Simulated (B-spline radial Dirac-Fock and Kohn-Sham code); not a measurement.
**Satellites and hypersatellites of the K lines of Lr³⁺**

System: the Lr³⁺ ion, configuration [Rn] 5f14.

Input of the calculation (task.json; shells as n, l, electrons):

```json
{"items": [{
  "Z": 103,
  "q": 3,
  "cfg": [[1, 0, 2], [2, 0, 2], [2, 1, 6], [3, 0, 2], [3, 1, 6], [3, 2, 10], [4, 0, 2], [4, 1, 6], [4, 2, 10], [4, 3, 14], [5, 0, 2], [5, 1, 6], [5, 2, 10], [5, 3, 14], [6, 0, 2], [6, 1, 6]],
  "A": 266,
  "rrms": 5.9465,
  "do": ["binding", "quiet", "double"]
}]}
```

Launch: `python xray_run.py task.json out`

The computed values come from an atomic code on a B-spline grid: Dirac-Fock energy differences between relaxed states, corrected for Breit and QED terms. Each two-hole energy is an average over J within one jj subconfiguration, not an observable level; in light atoms, where LS coupling holds, the j-resolved values are not observed lines, and for a K spectator the Kα1 hypersatellite is nearly forbidden. The model has no electron correlation.

Lines without a spectator: Kα2 (K-L2) 123854.4 eV, Kα1 (K-L3) 130599.3 eV, Kβ3 (K-M2) 145475.7 eV, Kβ1 (K-M3) 147087.0 eV. Shifts in eV with one spectator hole (a dash: not computed, or left out as unreliable):

```csv
spectator hole,Kα2,Kα1,Kβ3,Kβ1
K (1s),+1739.3,+2029.8,+2304.8,+2375.5
L2 (2p1/2),+265.1,+408.4,–,+657.8
L3 (2p3/2),+117.8,+159.2,+348.6,–
M2 (3p1/2),–,+73.6,+115.0,+139.5
M3 (3p3/2),+21.53,–,+68.7,+75.1
M4 (3d3/2),+5.28,+4.59,–,–
M5 (3d5/2),-1.24,+5.78,–,–
```
